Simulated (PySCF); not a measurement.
# A survey of 15N NMR shifts

[PySCF: GFN2-xTB structure; shieldings: GIAO PBE0/pcSseg-1; fast rotation and ring inversion assumed for equivalent nuclei; gas phase; non-relativistic; single conformer]

Shieldings were converted by a linear fit to measured shifts: 15N (scatter 6.3 ppm rms vs CH3NO2, solution or neat liquid). Occasional misses reach two or three times the rms, and more in compound classes unlike the fitted ones.

Question: Give the 15N shifts of `C=N[SiH2]N(C)[SiH3]`, `C=C([SiH2]/N=C/C)C1CC1`, `CC(=O)NC1[SiH2]C[SiH2]1`.

Answer: 
```csv
compound,environment,δ (ppm)
[CH2:1]=[N:2][SiH2:3][N:4]([CH3:5])[SiH3:6],N2: imine nitrogen,0.2
[CH2:1]=[N:2][SiH2:3][N:4]([CH3:5])[SiH3:6],"N4: nitrogen bonded to C, 2 Si",-394.0
C=C([SiH2]/N=C/C)C1CC1,imine nitrogen,-48.8
CC(=O)NC1[SiH2]C[SiH2]1,amide-type nitrogen,-263.4
```

Question: Order these by 15N shift, lowest first.
A. CNC(=O)[SiH2]/C=C/[SiH3]
B. C=C(C)/C=N/[SiH2]C(=C)C
C. N#C[C@@H]([SiH3])CC1CCC1

Answer: A (-260.5 ppm, amide-type nitrogen), C (-120.7 ppm, nitrile nitrogen), B (-44.0 ppm, imine nitrogen).

Timing: 6 timed runs behind this (PBE0/pcSseg-1 NMR shielding; inputs of 16 to 22 atoms) took 40 s to 2.6 min of wall time each (median 1.7 min), on one thread of various Arm Neoverse and Intel Xeon processors. The hosts were shared with other jobs.
